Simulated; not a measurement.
Reactions of CH8SSi2 (`[SiH3]CS[SiH3]`).

Program: an electronic-structure code. Geometries: PBE0-D4/def2-TZVP. ΔE: electronic, gas phase. CCSD(T)/CBS adds triple-zeta CCSD(T) − MP2 to the extrapolated MP2 energy (def2 sets, frozen cores). This one scheme is used for every species. Functionals use def2-TZVPP. Elements past krypton have def2 core potentials. For Hf, In outer-core shells are correlated without core-valence functions, which leaves a few kJ/mol of doubt a bond. One conformer a species, not always the lowest.

```json
{"reaction": "`[SiH3]CS[SiH3]` + `[OH][In]([F])[F]` → `[F][In]([F])[O][SiH3]` + `CS[SiH3]`", "r2SCAN-D4 (eV)": "-1.04", "PBE-D4 (eV)": "-0.87", "MP2/CBS(def2) (eV)": "-1.08"}
{"reaction": "`[SiH3]CS[SiH3]` + `[OH][Hf]([Cl])([Cl])[Cl]` → `[SiH3][O][Hf]([Cl])([Cl])[Cl]` + `CS[SiH3]`", "r2SCAN-D4 (eV)": "-1.21", "PBE-D4 (eV)": "-1.08", "MP2/CBS(def2) (eV)": "-1.23"}
{"reaction": "`[SiH3]CS[SiH3]` → `C[SiH2][SiH2]S`", "r2SCAN-D4 (eV)": "-0.74", "PBE-D4 (eV)": "-0.76", "MP2/CBS(def2) (eV)": "-0.60"}
{"reaction": "`[SiH3]CS[SiH3]` + `C[SiH2]C=O` → `C[SiH2]C(=O)[SiH3]` + `[SiH3]CS`", "r2SCAN-D4 (eV)": "0.73", "PBE-D4 (eV)": "0.70", "MP2/CBS(def2) (eV)": "0.82"}
{"reaction": "`[SiH3]CS[SiH3]` + H₂ → `CS[SiH3]` + SiH₄", "r2SCAN-D4 (eV)": "-0.29", "PBE-D4 (eV)": "-0.26", "MP2/CBS(def2) (eV)": "-0.21"}
{"reaction": "`[SiH3]CS[SiH3]` + `C[O][AlH][SH]` → `C[O][AlH][S][SiH3]` + `CS[SiH3]`", "r2SCAN-D4 (eV)": "-0.74", "PBE-D4 (eV)": "-0.69", "MP2/CBS(def2) (eV)": "-0.74"}
{"reaction": "`[SiH3]CS[SiH3]` + `[OH][Al]([OH])[Cl]` → `[OH][Al]([Cl])[O][SiH3]` + `CS[SiH3]`", "r2SCAN-D4 (eV)": "-1.17", "PBE-D4 (eV)": "-1.01", "MP2/CBS(def2) (eV)": "-1.18"}
{"reaction": "`[SiH3]CS[SiH3]` + `OB(O)O[SiH3]` → `OB(O[SiH3])O[SiH3]` + `[SiH3]CS`", "r2SCAN-D4 (eV)": "-0.34", "PBE-D4 (eV)": "-0.22", "MP2/CBS(def2) (eV)": "-0.34"}
{"reaction": "`[SiH3]CS[SiH3]` + `C=C[Si](N)(O)F` → `C=C[Si](N)(F)O[SiH3]` + `CS[SiH3]`", "r2SCAN-D4 (eV)": "-1.13", "PBE-D4 (eV)": "-0.99", "MP2/CBS(def2) (eV)": "-1.14"}
{"reaction": "`[SiH3]CS[SiH3]` → `[SiH3]CS` + `[SiH2]`", "r2SCAN-D4 (eV)": "3.21", "PBE-D4 (eV)": "3.05", "MP2/CBS(def2) (eV)": "3.24"}
```

Question: Give the CCSD(T)/CBS values in the same order. (An estimate is asked.)

Answer: Computed: -1.08, -1.23, -0.65, 0.76, -0.28, -0.70, -1.18, -0.37, -1.14, 3.00 eV.

Largest T1 diagnostic: 0.018, for `[OH][In]([F])[F]`.

Wall times of runs on species here (2 to 15 atoms): PBE-D4/def2-TZVPP single point (21 runs), 0.1 to 3.5 s each on 2 to 4 threads, plus one NVIDIA H100 GPU for 2 of the runs; r2SCAN-D4/def2-TZVPP single point (21 runs), 0.2 to 7.5 s each on 2 to 4 threads, plus one NVIDIA H100 GPU for 2 of the runs; PBE0-D4/def2-TZVP relaxation (21 runs), 0.15 s to 2.5 min each on 2 to 4 threads, plus one NVIDIA H100 GPU for 2 of the runs; PBE0-D4/def2-TZVP vibrational analysis (19 runs), 0.15 s to 3.8 min each on 2 to 4 threads, plus one NVIDIA H100 GPU for one of the runs. They ran on various AMD EPYC and Arm Neoverse processors (where recorded). Some hosts and some GPUs were shared with other jobs. The program was a development build.
